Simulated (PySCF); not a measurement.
**Vertical ionisation of several complexes**

Computed with PySCF 2.14.0, TPSS, def2-SVP on the ligands and scalar-relativistic core potentials on the metal (def2; Stuttgart 1997 for actinides; CRENBL for Ra), no spin-orbit coupling, vacuum. One electron is taken off at the relaxed geometry; the lower of the one or two spin states computed is given. Charges are Mulliken's.

The compounds:

```tsv
compound	state	point group	M–first ligand (Å)
[Pb(CCH)3]+	singlet	C2v	2.095
[PbF3]+	singlet	C2v	2.003
[Au(HCN)2]+	singlet	D∞h	1.977
[Bi(NCO)2]+	singlet	C2v	2.078
[OsOF5]+	singlet	C4v	1.699
[Tl(SH)2]+	singlet	C2	2.416
```

Order them by vertical ionisation energy, lowest first.
A. [OsOF5]+
B. [PbF3]+
C. [Bi(NCO)2]+
D. [Tl(SH)2]+
E. [Au(HCN)2]+
F. [Pb(CCH)3]+

F (14.24 eV), C (14.88 eV), D (15.11 eV), E (15.30 eV), B (19.99 eV), A (20.56 eV).

What are the other results?


| compound | ionisation energy (eV) | −ε(HOMO) (eV) | state after | change of charge on M (e) | spin on M after (e) |
| --- | --- | --- | --- | --- | --- |
| [Pb(CCH)3]+ | 14.24 | 11.82 | doublet | 0.16 | -0.05 |
| [PbF3]+ | 19.99 | 16.20 | doublet | 0.28 | -0.06 |
| [Au(HCN)2]+ | 15.30 | 11.78 | doublet | 0.68 | 0.94 |
| [Bi(NCO)2]+ | 14.88 | 12.20 | doublet | 0.30 | -0.04 |
| [OsOF5]+ | 20.56 | 17.17 | doublet | 0.08 | -0.06 |
| [Tl(SH)2]+ | 15.11 | 11.94 | doublet | 0.18 | 0.01 |

One start shape was tried for each compound. Distances are means of the shortest metal–ligand contacts. Open shells may have lower solutions than those found. Not shown here to be minima: [Pb(CCH)3]+, [PbF3]+, [Au(HCN)2]+, [Bi(NCO)2]+, [OsOF5]+, [Tl(SH)2]+.

Time and hardware: 18 timed runs behind this (inputs of 4 to 10 atoms) needed 4.3 s to 2.8 min of wall time each (median 44 s), on 2 threads of various Arm Neoverse and Intel Xeon processors. The hosts were shared, so the times are rough.
